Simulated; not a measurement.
Values are calculated unless marked as measured or tabulated.
All-electron atom: neutral boron in [He] 2s0.5 2p2.5 (fractional occupations, a model configuration). Code: a radial shooting solver on a logarithmic mesh with Libxc functionals. Model: scalar-relativistic Kohn-Sham, SCAN, spin-polarised, spherical densities, finite nucleus; open shells are filled with parallel spins first; meta-GGA in the generalised Kohn-Sham scheme; Fermi nuclear charge, rms radius 2.406 fm.

Normalised radial functions P(r) = r R(r), r in bohr:

r,1s down,2s up,2p up
0.01528,0.2962,0.0657,0.0008
0.01882,0.3583,0.0795,0.0012
0.02335,0.4347,0.0964,0.0019
0.02875,0.5209,0.1154,0.0028
0.03569,0.6245,0.1382,0.0043
0.04394,0.7380,0.1631,0.0063
0.05453,0.8689,0.1915,0.0095
0.06714,1.0050,0.2207,0.0139
0.08333,1.1516,0.2513,0.0207
0.1026,1.2898,0.2787,0.0299
0.1273,1.4187,0.3015,0.0435
0.1568,1.5146,0.3135,0.0617
0.1946,1.5678,0.3094,0.0875
0.2396,1.5588,0.2831,0.1205
0.2973,1.4751,0.2261,0.1647
0.3661,1.3206,0.1382,0.2177
0.4543,1.0945,0.0125,0.2825
0.5594,0.8388,-0.1409,0.3565
0.6942,0.5711,-0.3209,0.4405
0.8547,0.3478,-0.4935,0.5214
1.052,0.1824,-0.6383,0.5931
1.306,0.0771,-0.7335,0.6441
1.608,0.0261,-0.7460,0.6559
1.996,0.0063,-0.6735,0.6203
2.457,0.0011,-0.5401,0.5412
3.05,0.0002,-0.3727,0.4253
3.755,0.0001,-0.2206,0.3024
4.66,0.0000,-0.1078,0.1846
5.738,0.0000,-0.0426,0.0981
7.121,0.0000,-0.0122,0.0421

1s down: eigenvalue -183.44 eV, 0 radial nodes, <r> = 0.327 bohr, 90 % of the charge inside 0.588 bohr. 2s up: eigenvalue -11.899 eV, 1 radial node at r = 0.463 bohr, <r> = 1.89 bohr, 90 % of the charge inside 2.99 bohr. 2p up: eigenvalue -5.257 eV, 0 radial nodes, <r> = 2.12 bohr, 90 % of the charge inside 3.57 bohr.

The calculation behind this needed 0.15 s of wall time on one thread (processor not recorded).
